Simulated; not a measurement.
Rn V, configuration [Hg] 6p2. All-electron calculation, scalar-relativistic Kohn-Sham, exchange-only PBE, spin-unpolarised, spherical densities, point nucleus. Program: a radial shooting solver on a logarithmic mesh with Libxc functionals.

Normalised radial functions P(r) = r R(r), r in bohr:

r              5p       5d
0.001654   0.0085   0.0001
0.002568   0.0173   0.0002
0.004019   0.0351   0.0007
0.006241   0.0687   0.0021
0.009768   0.1296   0.0067
0.01529    0.2236   0.0206
0.02374    0.3257   0.0574
0.03716    0.3434   0.1440
0.05769    0.1159   0.2894
0.0903    -0.3445   0.4072
0.1402    -0.4354   0.2290
0.2195     0.3312  -0.3414
0.3435     0.6424  -0.5476
0.5333    -0.5553   0.2565
0.8347    -1.2769   1.0760
1.296     -0.6211   0.8560
2.029     -0.0892   0.2686
3.15      -0.0029   0.0294
4.93      0.0000   0.0006

5p: eigenvalue -169.74 eV, 3 radial nodes at r = 0.0652, 0.187, 0.450 bohr, <r> = 0.869 bohr, 90 % of the charge inside 1.24 bohr. 5d: eigenvalue -87.907 eV, 2 radial nodes at r = 0.171, 0.480 bohr, <r> = 1.07 bohr, 90 % of the charge inside 1.57 bohr.

Time and hardware: the run behind this needed 0.13 s of wall time on one thread (processor not recorded).
